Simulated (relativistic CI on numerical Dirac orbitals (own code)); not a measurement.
## Cf⁶⁶⁺: computed level list

Method of calculation: Dirac-Coulomb-Breit CI, separate exchange-only KLI orbitals for each configuration, model QED, unscaled Slater integrals (own radial code, finite nucleus).

Configuration list (outside the closed core [Ar] 3d10): 4s2 4p2, 4s2 4p 4d, 4s 4p3, 4s2 4d2, 4p4, 4s2 4p 4f, 4s 4p2 4d, 4s2 4f2, 4s 4p2 4f, 4p2 4d2, 4s2 4d 4f, 4s 4p 4d2, 4p3 4d, 4p2 4f2, 4s 4p 4d 4f, 4p3 4f. Levels of other configurations are missing.

The lowest level is 4s2 4p2 3P_0, with 68 % of that term; Hund's rules for 4s2 4p2 give 3P with J = 0, in agreement.

| No. | Configuration | Term | J | E (Ry) | % | Next component (%) | Lifetime (s) | jj configuration (%) |
| --- | --- | --- | --- | --- | --- | --- | --- | --- |
| 1 | 4s2 4p2 | 3P | 0 | 0.0000 | 68 | 32 1S |  | 4p1/2^2 (100) |
| 2 | 4s2 4p2 | 3P | 1 | 31.9678 | 100 |  | 2.09e-09 | 4p1/2 4p3/2 (100) |
| 3 | 4s2 4p2 | 1D | 2 | 32.4293 | 65 | 34 3P | 1.63e-08 | 4p1/2 4p3/2 (100) |
| 4 | 4s 4p3 | 3P° | 2 | 44.1926 | 48 | 25 5S° | 1.51e-11 | 4s 4p3/2 (99) |
| 5 | 4s 4p3 | 3D° | 1 | 45.8161 | 29 | 29 1P° | 2.34e-13 | 4s 4p3/2 (94) |
| 6 | 4s2 4p 4d | 3F° | 2 | 49.6482 | 75 | 20 1D° | 2.00e-11 | 4p1/2 4d3/2 (99) |
| 7 | 4s2 4p 4d | 3D° | 1 | 51.9020 | 48 | 29 1P° | 6.41e-14 | 4p1/2 4d3/2 (94) |
| 8 | 4s2 4p 4d | 3P° | 2 | 57.2284 | 47 | 34 3D° | 7.81e-13 | 4p1/2 4d5/2 (99) |
| 9 | 4s2 4p 4d | 3F° | 3 | 57.3499 | 49 | 29 1F° | 1.02e-12 | 4p1/2 4d5/2 (99) |
| 10 | 4s 4p2 4d | 3D | 1 | 62.0084 | 47 | 36 5F | 6.81e-12 | 4s 4p1/2^2 4d3/2 (100) |
| 11 | 4s 4p2 4d | 3D | 2 | 62.4683 | 30 | 16 5F | 6.81e-12 | 4s 4p1/2^2 4d3/2 (99) |
| 12 | 4s2 4p2 | 3P | 2 | 64.7666 | 65 | 34 1D | 3.82e-10 | 4p3/2^2 (99) |
| 13 | 4s2 4p2 | 1S | 0 | 65.7888 | 67 | 32 3P | 4.52e-10 | 4p3/2^2 (99) |
| 14 | 4s 4p2 4d | 3D | 3 | 69.2893 | 37 | 18 5D | 9.85e-13 | 4s 4p1/2^2 4d5/2 (98) |
| 15 | 4s 4p2 4d | 3F | 2 | 70.2083 | 26 | 25 3D | 9.11e-13 | 4s 4p1/2^2 4d5/2 (98) |
| 16 | 4s 4p3 | 3D° | 2 | 75.5857 | 49 | 47 5S° | 5.47e-13 | 4s 4p1/2 4p3/2^2 (98) |
| 17 | 4s2 4p 4f | 3G | 3 | 76.1260 | 73 | 19 1F | 1.24e-12 | 4p1/2 4f5/2 (99) |
| 18 | 4s 4p3 | 3D° | 3 | 76.6374 | 97 | 1 4s2 4p 4d 3F° | 6.72e-13 | 4s 4p1/2 4p3/2^2 (97) |
| 19 | 4s2 4p 4f | 3F | 2 | 76.8564 | 46 | 31 1D | 1.28e-12 | 4p1/2 4f5/2 (99) |
| 20 | 4s 4p3 | 3P° | 0 | 77.2544 | 95 | 5 4s2 4p 4d 3P° | 3.14e-13 | 4s 4p1/2 4p3/2^2 (95) |
| 21 | 4s 4p3 | 3P° | 1 | 78.1996 | 42 | 18 3D° | 1.86e-13 | 4s 4p1/2 4p3/2^2 (95) |
| 22 | 4s 4p3 | 1D° | 2 | 78.3085 | 70 | 14 3D° | 1.32e-13 | 4s 4p1/2 4p3/2^2 (91) |
| 23 | 4s 4p3 | 3S° | 1 | 78.5194 | 36 | 25 3D° | 9.81e-14 | 4s 4p1/2 4p3/2^2 (99) |
| 24 | 4s2 4p 4f | 3D | 3 | 78.5665 | 52 | 30 3F | 1.74e-12 | 4p1/2 4f7/2 (98) |
| 25 | 4s2 4p 4f | 3G | 4 | 78.5959 | 42 | 31 1G | 2.28e-12 | 4p1/2 4f7/2 (99) |
| 26 | 4s2 4p 4d | 3D° | 2 | 83.5268 | 48 | 20 1D° | 7.16e-14 | 4p3/2 4d3/2 (90) |
| 27 | 4s2 4p 4d | 3F° | 3 | 83.6564 | 49 | 37 1F° | 1.09e-13 | 4p3/2 4d3/2 (97) |
| 28 | 4s2 4p 4d | 3P° | 0 | 83.7221 | 94 | 5 4s 4p3 3P° | 9.02e-14 | 4p3/2 4d3/2 (94) |
| 29 | 4s2 4p 4d | 3P° | 1 | 83.7328 | 53 | 36 3D° | 8.47e-14 | 4p3/2 4d3/2 (95) |
| 30 | 4s 4p2 4f | 3F° | 2 | 88.6363 | 45 | 32 5G° | 8.96e-13 | 4s 4p1/2^2 4f5/2 (99) |

Energies count from the lowest computed level; ° marks odd parity; lifetimes are radiative, by E1, M1, E2, M2 decay to levels of this space only. Filled j subshells are mostly left out of the jj labels.

The mean weight of the leading LS term, summed over parents, in these 30 levels is 56 %, and that of the leading jj configuration (from the same eigenvectors) 97 %, so jj coupling describes them better and the LS labels are nominal.

At this charge energies of transitions that change n are usually good to better than 1 %, and those within a shell (Δn = 0) to a few per cent.

LS names give the leading component of a level, which can be under half, so a name can repeat, a term be missing and a line seem to break the LS rules.

The run behind this took 1.4 s of wall time on one thread (processor not recorded).
